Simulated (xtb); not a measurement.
xtb was given this input:
```
$ xtb mol.xyz --gfn 2 --uhf 1 --opt vtight --json

# file mol.xyz
3

O      1.04021730     0.52356725    -0.01406439
C      0.00729564    -0.02102767    -0.01001076
N     -1.09104429    -0.50968061    -0.01343587
```

Task: Estimate the total energy at the end of the optimisation that xtb 6.7.1 with GFN2-xTB returns for this input.

Result: -9.024304 Ha

Task: Predict the dipole moment from GFN2-xTB.

Result: 0.86 D
